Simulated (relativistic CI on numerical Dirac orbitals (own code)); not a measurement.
Hyperfine structure of Ac XII, mass number 227

Calculated at this level of theory: Dirac-Coulomb-Breit CI, KLI orbitals optimised for each configuration, model QED, unscaled Slater integrals (own radial code, finite nucleus).

CI space (outside the closed core [Kr] 4d10 4f14 5s2): 5p6.5d10, 5p6.5d9.6s, 5p6.5d9.5f, 5p6.5d9.6p, 5p6.5d9.5g, 5p5.5d10.5f, 5p6.5d9.6d, 5p6.5d9.7s, 5p6.5d9.7p, 5p6.5d9.6f. Double excitations out of closed p, d and f shells are left out; levels of such configurations are missing from the list, as are those of other unlisted configurations, and high levels can miss mixing partners.

Nuclear spin I = 3/2, μ = 1.1 μN, Q = 1.74 b (tables of Stone and Pyykkö). The electronic factors are computed for point nuclear moments, without core polarisation or the Bohr-Weisskopf and QED corrections.

| Level | E (eV) | A (MHz) | B (MHz) |
| --- | --- | --- | --- |
| 5p6.5d9.6s 3D_3 | 54.1874 | 30710 | -11200 |
| 5p6.5d9.6s 3D_2 | 55.0013 | -25200 | -8310 |
| 5p6.5d9.6s 3D_1 | 60.6514 | -36010 | -5120 |
| 5p6.5d9.6s 1D_2 | 61.2836 | 46680 | -10900 |
| 5p6.5d9.6p 3P°_2 | 73.9313 | -6074 | -5670 |
| 5p6.5d9.6p 3F°_2 | 80.4372 | 17130 | -7830 |
| 5p6.5d9.6p 3F°_4 | 84.8483 | 2851 | 8930 |
| 5p6.5d9.6p 1D°_2 | 85.5754 | 2549 | -19400 |

Levels with J = 0, under 50 % of one LS term, or S terms without an open s electron are left out. Small factors come from cancelling terms and can be off by tens of per cent or more.

At this charge transitions that keep the count of f electrons are usually good to a few per cent. Levels and lines within the n = 5 or 6 shells can be off by up to 10 % or somewhat more, and those that change n by about 2 %, since core polarisation is missing. Levels that differ in their count of f electrons can be misplaced by several ten thousand cm⁻¹, since the correlation energy of f electrons is missing or only estimated; rates across such gaps can be off by orders of magnitude.

Problem. Give the hyperfine levels of 5p6.5d9.6s 3D_3 relative to its centre of gravity.

Solution. With K = F(F + 1) − I(I + 1) − J(J + 1), E = AK/2 + B[¾K(K + 1) − I(I + 1)J(J + 1)]/[2I(2I − 1)J(2J − 1)]: F = 3/2: -191000, F = 5/2: -105800, F = 7/2: 5580, F = 9/2: 135400 MHz.

LS names give the leading component of a level, which can be under half, so a name can repeat, a term be missing and a line seem to break the LS rules.

The run behind this took 0.97 s on one thread of Arm Neoverse V2. The host was shared with other jobs, which can slow a run.
